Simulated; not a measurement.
Reaction (silylene formation by 1,1-elimination): `N[SiH](F)[CH2][AlH2]` → `[CH3][AlH2]` + `N[Si]F`

Isolated molecules relaxed with PBE0-D4/def2-TZVP; ΔE leaves out vibrations. CCSD(T)/CBS is the MP2 limit (def2-TZVPP, def2-QZVPP) plus CCSD(T) − MP2 in def2-TZVPP, frozen cores. This one scheme is used for every species. DFT in def2-TZVPP. One conformer a species, not always the lowest. Close contacts that the SMILES don't draw, and that count in the energies: Al···F 2.03 Å in `N[SiH](F)[CH2][AlH2]`.

`N[SiH](F)[CH2][AlH2]`:

Z-matrix (Å, degrees):
```
Si
F 1 1.719
C 1 1.819 2 94.4
N 1 1.687 2 110.1 3 -120.9
Al 1 2.744 2 47.5 3 -4.8
H 1 1.477 2 100.8 3 124.1
H 3 1.092 1 112.5 2 110.4
H 3 1.091 1 113.9 2 -124.7
H 4 1.006 1 122.4 2 82.2
H 4 1.006 1 122.7 2 -78.7
H 5 1.590 1 113.5 2 -81.4
H 5 1.587 1 119.7 2 73.4
```

`[CH3][AlH2]`:

Z-matrix (Å, degrees):
```
C
Al 1 1.950
H 1 1.093 2 112.5
H 1 1.093 2 112.6 3 123.1
H 1 1.097 2 109.5 3 -118.4
H 2 1.590 1 120.6 3 29.8
H 2 1.590 1 120.6 3 -151.5
```

`N[Si]F`:

Cartesian coordinates in Å:
```
N 0.358 -0.110 0.464
Si -1.229 0.000 -0.140
F -0.876 0.408 -1.670
H 1.196 0.055 -0.076
H 0.552 -0.353 1.423
```

| level | ΔE (kJ/mol) |
| --- | --- |
| ωB97X-V | 187.0 |
| B2PLYP | 163.7 |
| r2SCAN | 191.1 |
| CCSD/def2-TZVPP | 172.1 |

Task: What does CCSD(T)/CBS give? (An estimate is asked.)

Result: The calculation gave: +180.5 kJ/mol. The listed levels differ from it by 6.5, -16.8, 10.6, -8.4 kJ/mol.

Largest T1 diagnostic among the species: 0.014.

The D4 term adds +18.3 kJ/mol with B3LYP and +10.0 kJ/mol with PBE0; it sums over pairs of atoms, weighted by their polarisabilities, and B3LYP, whose exchange is more repulsive, gets the larger term. In def2-TZVPP, CCSD(T) changes the Hartree–Fock value by +18.7 kJ/mol (the triples alone add +3.3 kJ/mol) and MP2 changes it by +33.4 kJ/mol.

B3LYP here is the variant with VWN-RPA as its local correlation; programs differ in this.

CCSD(T)/CBS has its own doubt, a few kJ/mol and more with outer-core shells, so smaller differences from it don't rank the levels.

Wall times of runs on species here (5 to 12 atoms): PBE0-D4/def2-TZVPP single point (3 runs), 0.9 to 1.3 s each on 2 to 4 threads; wB97X-V/def2-TZVPP single point (3 runs), 2.5 to 3.4 s each on 2 to 4 threads; CCSD(T)/def2-TZVPP single point (3 runs), 5.5 to 51 s each on 2 to 4 threads; MP2/def2-QZVPP single point, 8.5 s on 4 threads; PBE0-D4/def2-TZVP vibrational analysis (2 runs), 21 to 36 s each on 2 threads; CCSD(T)/def2-QZVPP single point (2 runs), 3.8 to 6.2 min each on 2 threads. The processor was AMD EPYC 9R45 (where recorded). Some hosts were shared with other jobs. The program was a development build.
